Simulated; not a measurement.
The numbers below are computed, except where a source is named.
Species: Md3+. Configuration: [Hg] 5f12 6p5 7p1 (not the ground configuration). Level of theory: scalar-relativistic Kohn-Sham, BLYP, spin-polarised, spherical densities, finite nucleus; open shells are filled with parallel spins first (spin-orbit coupling, left out, can overturn this in heavy ions); Fermi nuclear charge, rms radius 5.89 fm (estimated from 0.836 A^(1/3) + 0.57 fm) (a radial shooting solver on a logarithmic mesh with Libxc functionals).

Local quantities along the radius. ELF = 1/(1 + alpha^2) is the electron localisation function; alpha = (tau - tau_W)/tau_unif compares the Pauli kinetic energy density with that of the uniform gas (summed over spins). tau is taken from the large components.

```
   r/bohr * ELF (the largest magnitude, 1, reaches the edge; | marks zero)
 0.001101 |                                                      *
 0.001517 |                                                      *
 0.002072 |                                                      *
 0.002854 |                                                      *
  0.00393 |                                                      *
 0.005369 |                                                     *
 0.007393 |                                                  *
  0.01018 |                                      *
  0.01391 |                     *
  0.01915 |                   *
  0.02638 |                                 *
  0.03604 |                                        *
  0.04963 |                             *
  0.06834 |                  *
  0.09337 |                                 *
   0.1286 |                                  *
   0.1771 |                 *
   0.2419 |                                   *
   0.3331 |                                 *
   0.4551 |               *
   0.6268 |                                  *
   0.8631 |                           *
    1.179 |                         *
    1.624 |                         *
    2.236 |      *
    3.055 |    *
    4.207 |                    *
    5.794 |     *
    7.915 *
```

On this mesh the ELF has minima near r = 0.016, 0.068, 0.18, 0.46, 2.6 bohr, which separate the shells, and maxima near 0.036 (0.75), 0.11 (0.70), 0.28 (0.71), 0.63 (0.63), 1.4 (0.50), 4.2 (0.38).

Time and hardware: the run behind this needed 0.39 s (wall time) on one thread of Arm Neoverse V2. The host was shared with other jobs.
